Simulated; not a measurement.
Program: an electronic-structure code.

The input (input.yaml):

```yaml
crystal:
  lattice:
    - [5.32, 0.0, 0.0]
    - [-3.99, 6.910883, 0.0]
    - [0.0, 0.0, 4.93696]
  atoms:
    - { symbol: Zn, position: [-0.01720852, 0.01621073, 0.02578487] }
    - { symbol: Zn, position: [0.15805783, 0.22410172, 0.52965168] }
    - { symbol: Zn, position: [-0.01106493, 0.34879901, 0.00542297] }
    - { symbol: Zn, position: [0.16575673, 0.56296931, 0.53607335] }
    - { symbol: Zn, position: [-0.02310022, 0.67371255, -0.0114068] }
    - { symbol: Zn, position: [0.12812413, 0.87468453, 0.44946302] }
    - { symbol: Zn, position: [0.48497125, 0.01307856, 0.01578344] }
    - { symbol: Zn, position: [0.68242481, 0.25162776, 0.46358888] }
    - { symbol: Zn, position: [0.48223281, 0.34743047, 0.00806774] }
    - { symbol: Zn, position: [0.64760548, 0.55208369, 0.51256194] }
    - { symbol: Zn, position: [0.48203473, 0.67841426, 0.04213699] }
    - { symbol: Zn, position: [0.67458013, 0.88341291, 0.55766115] }
    - { symbol: H, position: [0.47921867, 0.01510051, 0.61923477] }
basis:
  ecutwfc: 420.0
kpoints:
  mp_grid: { grid: [4, 3, 3] }
hamiltonian:
  xc: lda
scf:
  occupations: { method: gaussian, width: 0.05 }
  lower_state_search: "off"
  max_iter: 2
neb:
  images: 3
  f_tol: 0.05
  max_iterations: 8
  order_check: false
  final_atoms:
    - { symbol: Zn, position: [-0.01743221, -0.03063996, -0.03051924] }
    - { symbol: Zn, position: [0.17843539, 0.20909553, 0.51960742] }
    - { symbol: Zn, position: [-0.00851971, 0.33961618, 0.05713445] }
    - { symbol: Zn, position: [0.18109952, 0.54363287, 0.53934491] }
    - { symbol: Zn, position: [0.01784824, 0.67003657, 0.01162989] }
    - { symbol: Zn, position: [0.18103871, 0.8746759, 0.50689307] }
    - { symbol: Zn, position: [0.50835417, -0.00273018, 0.02989412] }
    - { symbol: Zn, position: [0.67959956, 0.20482264, 0.52474783] }
    - { symbol: Zn, position: [0.53859331, 0.34815077, -0.0492482] }
    - { symbol: Zn, position: [0.68665046, 0.54787576, 0.49050542] }
    - { symbol: Zn, position: [0.49918353, 0.65871623, 0.0354537] }
    - { symbol: Zn, position: [0.67475167, 0.87336609, 0.50752308] }
    - { symbol: H, position: [0.1858298, 0.20714006, 1.11586941] }
```

Command:

```bash
$ dft run input.yaml --threads 4 --pin off --max-ram 10240MiB --backend cpu --events-out ev --progress --plain --runs-dir out
```

Q: Does this input run?

A: The run did not converge.

```
[...]
Error: did not converge after 2 iterations: dr2 = 1.79e-2 (threshold 1.00e-7), under the density mixer `msr1`, which `scf.mixing.algorithm: auto` chose by the deck's other keys (type `scf.mixing.algorithm: msr1` to keep it); raise `scf.max_iter`, which need not help a stalled SCF, or adjust the mixing (`scf.mixing`) or, under a smearing, its width (`scf.occupations.width`, in either direction: another width is another result) — the other mixer that `auto` picks from is left to try …
```

Cost: the run behind this (13 atoms in its input, 2 SCF iterations) lasted 2.1 s of wall time on 4 threads of Intel Xeon Platinum 8581C (Emerald Rapids), with a peak memory of 0.75 GiB. The host was shared, and the program was a development build.
